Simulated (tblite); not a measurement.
C₄H₁₄FNSi₂.
Numbering: `[CH3:1][NH:2][CH2:3][C@@H:4]([SiH3:5])[Si@H:6]([CH3:7])[F:8]` (hydrogens: H9, H10, H11 on C1; H12 on N2; H13, H14 on C3; H15 on C4; H16, H17, H18 on Si5; H19 on Si6; H20, H21, H22 on C7)

Computed with GFN2-xTB (tblite), gas phase: L-BFGS steps from a force-field or distance-geometry start until the largest atomic force falls under 0.01 eV/Å.

Step 91: E = -730.8529 eV
```
atom  x, y, z in Å  |  force x, y, z in eV/Å
C1      2.7912    0.0358    0.2364    0.002  -0.014   0.005
N2      1.6660   -0.5681    0.9216   -0.013   0.019   0.002
C3      0.4258    0.1750    0.7690   -0.012   0.013  -0.001
C4     -0.1559   -0.1262   -0.6089   -0.009  -0.012  -0.021
Si5     0.1037   -2.0057   -0.8819   -0.035  -0.012  -0.057
Si6    -1.9248    0.5124   -0.8470   -0.015   0.003  -0.008
C7     -2.4506    1.7612    0.4773    0.004   0.021   0.019
F8     -2.9756   -0.7158   -0.7142    0.011   0.008   0.016
H9      2.6114    0.0012   -0.8369    0.033   0.021   0.006
H10     3.6904   -0.5375    0.4521    0.008  -0.024  -0.003
H11     2.9657    1.0842    0.5264   -0.030  -0.023   0.012
H12     1.8903   -0.6721    1.9069    0.009  -0.003  -0.010
H13    -0.2658   -0.1775    1.5379    0.018  -0.006   0.009
H14     0.5689    1.2599    0.9161    0.029   0.008   0.013
H15     0.4573    0.3924   -1.3509    0.013  -0.012   0.000
H16    -0.2334   -2.7469    0.3296   -0.017   0.026  -0.001
H17    -0.7940   -2.3923   -1.9802    0.001  -0.023   0.017
H18     1.4609   -2.3242   -1.3211    0.041   0.036   0.016
H19    -2.1479    1.0072   -2.2032   -0.013  -0.011   0.006
H20    -3.3650    2.2728    0.1949   -0.038  -0.023   0.000
H21    -2.6323    1.2622    1.4250   -0.018  -0.006   0.006
H22    -1.6968    2.5215    0.6493    0.032   0.015  -0.026
```

Step 92: E = -730.8536 eV
```
atom  x, y, z in Å  |  force x, y, z in eV/Å
C1      2.7912    0.0324    0.2382    0.005  -0.007   0.010
N2      1.6636   -0.5734    0.9190    0.008   0.041  -0.002
C3      0.4268    0.1763    0.7682   -0.005   0.010  -0.006
C4     -0.1563   -0.1224   -0.6099   -0.005  -0.020  -0.019
Si5     0.1063   -2.0014   -0.8831   -0.039  -0.016  -0.052
Si6    -1.9263    0.5110   -0.8468   -0.015   0.021   0.000
C7     -2.4525    1.7621    0.4756    0.005   0.028   0.019
F8     -2.9721   -0.7201   -0.7079   -0.001  -0.001   0.016
H9      2.6116   -0.0002   -0.8357    0.049   0.027   0.022
H10     3.6917   -0.5397    0.4549   -0.019  -0.019  -0.012
H11     2.9643    1.0812    0.5317   -0.037  -0.053   0.000
H12     1.8878   -0.6844    1.9037    0.000   0.001  -0.013
H13    -0.2657   -0.1705    1.5384    0.009  -0.021   0.007
H14     0.5759    1.2600    0.9153    0.034   0.021   0.010
H15     0.4554    0.3962   -1.3531    0.018  -0.003   0.007
H16    -0.2259   -2.7401    0.3302   -0.021   0.014   0.011
H17    -0.7955   -2.3939   -1.9760    0.004  -0.019   0.013
H18     1.4626   -2.3176   -1.3253    0.046   0.034   0.009
H19    -2.1530    1.0021   -2.2034   -0.014  -0.011   0.002
H20    -3.3670    2.2740    0.1942   -0.040  -0.027  -0.007
H21    -2.6342    1.2645    1.4240   -0.014  -0.007   0.009
H22    -1.6989    2.5232    0.6462    0.032   0.007  -0.025
```

Step 93: E = -730.8545 eV
```
atom  x, y, z in Å  |  force x, y, z in eV/Å
C1      2.7919    0.0285    0.2402    0.007   0.000   0.014
N2      1.6613   -0.5787    0.9156    0.031   0.047  -0.003
C3      0.4280    0.1780    0.7672    0.008   0.004  -0.013
C4     -0.1573   -0.1184   -0.6111    0.003  -0.023  -0.009
Si5     0.1083   -1.9967   -0.8856   -0.013  -0.018  -0.018
Si6    -1.9286    0.5101   -0.8465   -0.007   0.039   0.014
C7     -2.4550    1.7637    0.4740   -0.005   0.022   0.011
F8     -2.9689   -0.7239   -0.7002   -0.018  -0.014   0.016
H9      2.6142   -0.0011   -0.8345    0.059   0.030   0.031
H10     3.6935   -0.5428    0.4583   -0.044  -0.016  -0.020
H11     2.9633    1.0769    0.5379   -0.038  -0.067  -0.009
H12     1.8854   -0.6985    1.8994   -0.014   0.007  -0.016
H13    -0.2646   -0.1635    1.5394   -0.003  -0.035   0.001
H14     0.5841    1.2602    0.9153    0.032   0.031   0.000
H15     0.4529    0.4000   -1.3557    0.021   0.006   0.016
H16    -0.2189   -2.7320    0.3310   -0.022   0.005   0.014
H17    -0.7972   -2.3963   -1.9710   -0.003  -0.019  -0.009
H18     1.4658   -2.3087   -1.3288    0.030   0.033   0.004
H19    -2.1593    0.9955   -2.2041   -0.016  -0.008  -0.004
H20    -3.3706    2.2748    0.1933   -0.034  -0.028  -0.013
H21    -2.6371    1.2666    1.4227   -0.003   0.000   0.009
H22    -1.7015    2.5256    0.6416    0.029   0.004  -0.015
```

Step 94: E = -730.8556 eV
```
atom  x, y, z in Å  |  force x, y, z in eV/Å
C1      2.7935    0.0244    0.2420    0.008   0.004   0.014
N2      1.6594   -0.5829    0.9112    0.037   0.034  -0.008
C3      0.4290    0.1795    0.7659    0.017   0.000  -0.018
C4     -0.1585   -0.1143   -0.6129    0.007  -0.017   0.002
Si5     0.1101   -1.9920   -0.8886    0.003  -0.016   0.019
Si6    -1.9317    0.5101   -0.8466    0.005   0.040   0.025
C7     -2.4581    1.7658    0.4724   -0.007   0.013  -0.005
F8     -2.9675   -0.7265   -0.6917   -0.023  -0.018   0.014
H9      2.6202   -0.0010   -0.8334    0.058   0.029   0.028
H10     3.6947   -0.5470    0.4619   -0.054  -0.019  -0.021
H11     2.9633    1.0713    0.5444   -0.031  -0.054  -0.010
H12     1.8830   -0.7125    1.8938   -0.024   0.012  -0.012
H13    -0.2629   -0.1591    1.5399   -0.010  -0.040  -0.010
H14     0.5915    1.2604    0.9163    0.025   0.032  -0.011
H15     0.4511    0.4039   -1.3580    0.017   0.015   0.023
H16    -0.2134   -2.7222    0.3319   -0.021  -0.005   0.014
H17    -0.7999   -2.3992   -1.9661    0.000  -0.017  -0.026
H18     1.4706   -2.2977   -1.3288    0.011   0.028  -0.006
H19    -2.1661    0.9876   -2.2060   -0.019  -0.005  -0.007
H20    -3.3755    2.2749    0.1939   -0.024  -0.025  -0.018
H21    -2.6392    1.2675    1.4208    0.011   0.011   0.015
H22    -1.7038    2.5284    0.6360    0.014  -0.003  -0.002
```

Task: Estimate the geometry and energy of step 95. (The exact step hangs on the optimiser's Hessian estimate; all steps are aligned on step 94, rigid shifts and turns removed.)

Result: E = -730.8564 eV, largest force 0.059 eV/Å
```
atom  x, y, z in Å  |  force x, y, z in eV/Å
C1      2.7962    0.0215    0.2437    0.006   0.002   0.008
N2      1.6587   -0.5846    0.9067    0.024   0.008  -0.007
C3      0.4299    0.1809    0.7644    0.018  -0.001  -0.015
C4     -0.1605   -0.1116   -0.6141    0.009  -0.007   0.010
Si5     0.1111   -1.9888   -0.8906    0.027  -0.014   0.051
Si6    -1.9351    0.5108   -0.8462    0.014   0.024   0.024
C7     -2.4609    1.7683    0.4713   -0.011  -0.001  -0.016
F8     -2.9698   -0.7264   -0.6847   -0.017  -0.014   0.013
H9      2.6294    0.0000   -0.8323    0.044   0.024   0.011
H10     3.6952   -0.5516    0.4661   -0.041  -0.028  -0.016
H11     2.9653    1.0662    0.5494   -0.017  -0.017   0.000
H12     1.8804   -0.7231    1.8882   -0.025   0.016  -0.005
H13    -0.2604   -0.1581    1.5401   -0.012  -0.031  -0.022
H14     0.5963    1.2613    0.9168    0.014   0.021  -0.020
H15     0.4486    0.4066   -1.3600    0.013   0.019   0.028
H16    -0.2096   -2.7170    0.3324   -0.019  -0.007   0.009
H17    -0.8015   -2.4022   -1.9624   -0.001  -0.017  -0.042
H18     1.4750   -2.2870   -1.3279   -0.014   0.022  -0.012
H19    -2.1715    0.9803   -2.2080   -0.021   0.000  -0.006
H20    -3.3807    2.2744    0.1949   -0.014  -0.019  -0.020
H21    -2.6402    1.2682    1.4192    0.022   0.024   0.020
H22    -1.7062    2.5312    0.6311    0.000  -0.005   0.009
```

The energy changes by -0.0009 eV. The first-order estimate −F·Δx gives -0.0013 eV and the mean of the old and new forces, exact on a quadratic surface, -0.0009 eV. The step makes an angle of 76° with the force vector and moves no atom by more than 0.012 Å.

The cost below is that of the whole relaxation. Time: 3.1 s of wall time. Hardware: one thread of an Arm Neoverse N1 (shared host).
